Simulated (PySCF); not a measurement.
# Calculated NMR data

Isolated molecule, fast rotation and ring inversion assumed for equivalent nuclei, non-relativistic Hamiltonian, a single conformation. PBE0/pcSseg-1 with gauge-including orbitals; GFN2-xTB geometry; PySCF 2.14.

Referencing at the same level of theory: TMS for ¹H (σref 31.72), ¹³C (σref 186.93). Splittings of carbon signals by F and P are missing where no couplings were computed. Where no couplings were computed, multiplicities follow the n + 1 count of equivalent neighbours, and m marks all less simple cases (inequivalent or close neighbours, rings, F or P nearby). Shifts are as computed. Against solution values, carbons near 30 ppm lie about +3 ppm off and those near 130 ppm about +5 ppm; carbons on Cl a further +6 ppm. Of 1211 compounds with measured shifts, 218 miss one by over three times the rms of a fit or turn the order of signals round; such compounds aren't used in these exercises. Carbons bonded to Cl come out too deshielded.

**1.** `C[C@H]1OC1(C#N)C#N`, C5H4N2O. ¹H NMR (500 MHz, computed): δ 3.39 (m, 1H), 1.70 (d, 3H). ¹³C{¹H} NMR (computed): δ 118.9, 118.4, 65.6, 33.0, 18.4.

**2.** `C(=C)(CCl)[SiH2]C#C[SiH2]F`, C5H8ClFSi2. ¹H NMR (500 MHz, computed): δ 6.26 (br s, 1H), 5.73 (br s, 1H), 5.18 (m, 2H), 4.80 (s, 2H), 4.57 (s, 2H). ¹³C{¹H} NMR (computed): δ 150.8, 136.2, 117.6, 116.7, 57.0.

Timing: of two timed runs behind this (PBE0/pcSseg-1 NMR shielding; inputs of 12 to 17 atoms), the shorter needed 14 s of wall time and the longer 1.7 min, on one thread of AMD EPYC (where recorded). Some hosts were shared, so the times are rough.
